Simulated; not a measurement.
Reactions of H6NSbSi (`[NH2][SbH][SiH3]`).

Computed with an electronic-structure code on PBE0-D4/def2-TZVP structures; ΔE is electronic, products minus reactants. CCSD(T)/CBS is the MP2 limit (def2-TZVPP, def2-QZVPP) plus CCSD(T) − MP2 in def2-TZVPP, frozen cores. This one scheme is used for every species, atoms too. DFT in def2-TZVPP. No spin–orbit coupling; open shells (•) take unrestricted orbitals. Spin–orbit coupling would lower the free atoms: a little for Si. Elements past krypton have def2 core potentials. For Sb, Se, Sn outer-core shells are correlated without core-valence functions, so the limit isn't a true one: a few kJ/mol of doubt a bond, and 10 to 20 or more in all where bonds break to atoms. Scalar relativity is left out up to krypton. Each species was taken in one conformer, which may not be the lowest. Close contacts that the SMILES don't draw, and that count in the energies: H···Al 2.00 Å in `C[SiH]([AlH2])N[SiH3]`.

```
                                                                           reaction  ωB97X-V (kJ/mol)  CCSD(T)/CBS(def2) (kJ/mol)
                                         `[NH2][SbH][SiH3]` → 6 H• + N• + Sb• + Si•              2513                        2490
                      `[NH2][SbH][SiH3]` + `[SiH3]S` → `[SiH3][S][SbH][SiH3]` + NH₃               -77                         -87
          `[NH2][SbH][SiH3]` + `C[O][Sn][O]C` → `C[O][SbH][SiH3]` + `C[O][Sn][NH2]`                 6                           5
                         `[NH2][SbH][SiH3]` + `CSBO` → `CSBO[SiH3]` + `[NH2][SbH2]`               -60                         -58
                                      `[NH2][SbH][SiH3]` → `[NH2][SbH2]` + `[SiH2]`               272                         267
                    `[NH2][SbH][SiH3]` + `NB[SeH]` → `NB[Se][SiH3]` + `[NH2][SbH2]`               -30                         -29
                                 `[NH2][SbH][SiH3]` + H₂O → `[NH2][SbH][OH]` + SiH₄                 0                           8
`[NH2][SbH][SiH3]` + `C[O][Al]([OH])[F]` → `C[O][Al]([F])[O][SiH3]` + `[NH2][SbH2]`               -80                         -76
   `[NH2][SbH][SiH3]` + `C[SiH](N)[AlH2]` → `C[SiH]([AlH2])N[SiH3]` + `[NH2][SbH2]`               -47                         -43
                                     `[NH2][SbH][SiH3]` + H₂ → `[SiH3][SbH2]` + NH₃               -53                         -49
```

Largest T1 diagnostic: 0.017, for `C[O][Sn][O]C`.

Wall-clock times of runs on species here (2 to 15 atoms): PBE0-D4/def2-TZVPP single point (22 runs), 0.05 to 6 s each on 2 to 4 threads, plus one NVIDIA H100 GPU for 2 of the runs; wB97X-V/def2-TZVPP single point (22 runs), 0.15 to 17 s each on 2 to 4 threads, plus one NVIDIA H100 GPU for 2 of the runs; PBE0-D4/def2-TZVP relaxation (22 runs), 0.15 s to 2.2 min each on 2 to 4 threads, plus one NVIDIA H100 GPU for 2 of the runs; PBE0-D4/def2-TZVP vibrational analysis (18 runs), 0.15 s to 5.6 min each on 2 to 4 threads. They ran on various AMD EPYC, Arm Neoverse and Intel Xeon processors (where recorded). Some hosts and some GPUs were shared, and the program was a development build.
